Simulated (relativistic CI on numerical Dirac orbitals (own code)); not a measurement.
## One change at a time: Ds8+

Base calculation: Dirac-Coulomb-Breit CI, KLI orbitals optimised for each configuration, a model potential for QED, unscaled Slater integrals.

Configuration list (outside the closed core [Xe] 4f14 5d10): 5f14 6s2 6p6 6d2, 5f14 6s2 6p6 6d 7s, 5f14 6s2 6p6 7s2, 5f14 6s2 6p6 6d 6f, 5f14 6s2 6p6 6d 7p, 5f14 6s2 6p6 7s 7p, 5f14 6s2 6p5 6d3, 5f14 6s2 6p6 6f2, 5f14 6s2 6p6 6f 7s, 5f14 6s2 6p6 7p2, 5f14 6s2 6p6 6d 6g, 5f14 6s2 6p6 6d 7d, 5f14 6s2 6p6 6d 8s, 5f14 6s2 6p6 5g 7s, 5f14 6s2 6p6 6f 7p, 5f14 6s2 6p6 5g2, 5f14 6s2 6p6 6d 8p, 5f14 6s2 6p5 6d2 6f, 5f14 6s2 6p6 6d 5g, 5f13 6s2 6p6 6d3, 5f14 6s2 6p6 6g 7s, 5f14 6s2 6p6 6d 7f, 5f14 6s2 6p6 6g2, 5f14 6s2 6p6 5g 7p, 5f14 6s2 6p5 6d2 7s, 5f14 6s2 6p6 6d 9s, 5f13 6s2 6p6 6d2 7s, 5f14 6s 6p6 6d3, 5f13 6s2 6p6 6d2 5g, 5f14 6s2 6p6 5g 6f. Double excitations out of closed p, d and f shells are left out; levels of such configurations are missing from the list, as are those of other unlisted configurations, and high levels can miss mixing partners. These lack a partner that the ground configuration has and come out too high: 5f14 6s2 6p5 6d2 6f, 5f14 6s2 6p5 6d2 7s, 5f13 6s2 6p6 6d2 7s, 5f13 6s2 6p6 6d2 5g.

The lowest level and the first level of each name with at least 55 % of one term (blank where a level has no safe partner in the second run):

```csv
Level,Base (cm⁻¹),Shift (cm⁻¹)
5f14 6s2 6p6 6d2 3F_2,0,0
5f14 6s2 6p6 6d2 3P_0,20176,-1741
5f14 6s2 6p6 6d2 3F_3,26769,+202
5f14 6s2 6p6 6d2 3P_1,40342,-1115
5f14 6s2 6p6 6d2 1S_0,93819,-3737
5f14 6s2 6p6 6d 7s 3D_1,117601,-1247
5f14 6s2 6p6 6d 7s 3D_2,121559,-1525
5f14 6s2 6p6 6d 7s 3D_3,147498,-1133
5f14 6s2 6p6 6d 7s 1D_2,157780,-2254
5f14 6s2 6p6 6d 7p 3F°_2,210243,-155
5f14 6s2 6p6 6d 7p 3D°_1,217633,-651
5f14 6s2 6p6 7s2 1S_0,241896,-1270
5f14 6s2 6p6 6d 7p 3P°_0,304009,-1731
5f14 6s2 6p6 7s 7p 3P°_0,321220,-66
5f14 6s2 6p6 6d 7p 3F°_4,329016,-1189
5f14 6s2 6p6 6d 7p 3D°_3,329238,-1149
5f14 6s2 6p5 6d3 5D°_0,364812,+1095
5f14 6s2 6p6 6d 6f 3F°_2,368343,+528
5f14 6s2 6p6 6d 6f 3H°_5,378653,-18
5f14 6s2 6p6 6d 6f 3G°_5,402872,+707
5f14 6s2 6p6 6d 6f 3H°_6,405439,-198
```

At this charge configurations can still be misplaced by up to about 7 % of their energy. Terms inside the open d or f shell come out 10 to 20 % too wide with unscaled integrals. Levels and lines within the n = 5 or 6 shells can be off by up to 10 % or somewhat more, and those that change n by about 2 %, since core polarisation is missing.

(1) One thing was changed in a second run, which moved the levels as shown. Which?
A. valence Slater integrals scaled by 0.9
B. configuration mixing switched off
C. QED terms removed
D. non-relativistic limit
E. Breit term removed

Answers

(1) A. Valence Slater integrals scaled by 0.9. Scaling acts on the splittings between terms and on the mixing, and leaves the fine structure of pure LS terms nearly alone; in jj coupling it moves the levels of one term differently.

LS names give the leading component of a level, which can be under half, so a name can repeat, a term be missing and a line seem to break the LS rules.

Cost: two timed runs behind this needed 4.6 s of wall time each, on one thread of Intel Xeon 6975P-C (Granite Rapids). The hosts were shared with other jobs.
